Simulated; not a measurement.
All-electron atom: Sn27+ in [Ar] 3d5. Method: Dirac Kohn-Sham, PBE, spin-unpolarised, spherical densities, finite nucleus; open shells fill j = l - 1/2 first; Fermi nuclear charge, rms radius 4.6519 fm; computed with a radial shooting solver on a logarithmic mesh with Libxc functionals.

Unscreened Slater integrals over Kohn-Sham orbitals (cm^-1). Large and small components are both included. Empty in this configuration: 4s1/2.

\begin{tabular}{lr}
integral & value \\ \hline
F0(3d5/2,3d5/2) & 695020 \\
F2(3d5/2,3d5/2) & 355250 \\
F4(3d5/2,3d5/2) & 228810 \\
F0(3d5/2,3d3/2) & 698480 \\
F2(3d5/2,3d3/2) & 356400 \\
G2(3d5/2,3d3/2) & 353860 \\
G4(3d5/2,3d3/2) & 227860 \\
F0(3d5/2,3p3/2) & 648180 \\
F2(3d5/2,3p3/2) & 312730 \\
G1(3d5/2,3p3/2) & 340630 \\
G3(3d5/2,3p3/2) & 225320 \\
F0(3d5/2,3p1/2) & 659290 \\
G3(3d5/2,3p1/2) & 233750 \\
F0(3d5/2,4s1/2) & 385180 \\
G2(3d5/2,4s1/2) & 36546 \\
F0(3d3/2,3d3/2) & 702000 \\
F2(3d3/2,3d3/2) & 357630 \\
F0(3d3/2,3p3/2) & 650880 \\
F2(3d3/2,3p3/2) & 312430 \\
G1(3d3/2,3p3/2) & 338300 \\
G3(3d3/2,3p3/2) & 223770 \\
F0(3d3/2,3p1/2) & 662150 \\
G1(3d3/2,3p1/2) & 356310 \\
F0(3d3/2,4s1/2) & 385860 \\
G2(3d3/2,4s1/2) & 36366 \\
F0(3p3/2,3p3/2) & 620240 \\
F2(3p3/2,3p3/2) & 312370 \\
F0(3p3/2,3p1/2) & 629340 \\
G2(3p3/2,3p1/2) & 314560 \\
F0(3p3/2,4s1/2) & 378150 \\
G1(3p3/2,4s1/2) & 38633 \\
F0(3p1/2,3p1/2) & 639030 \\
F0(3p1/2,4s1/2) & 380320 \\
G1(3p1/2,4s1/2) & 38905 \\
F0(4s1/2,4s1/2) & 306940 \\
\end{tabular}

The run behind this needed 0.07 s of wall time on one thread of Arm Neoverse V2. The host was shared with other jobs.
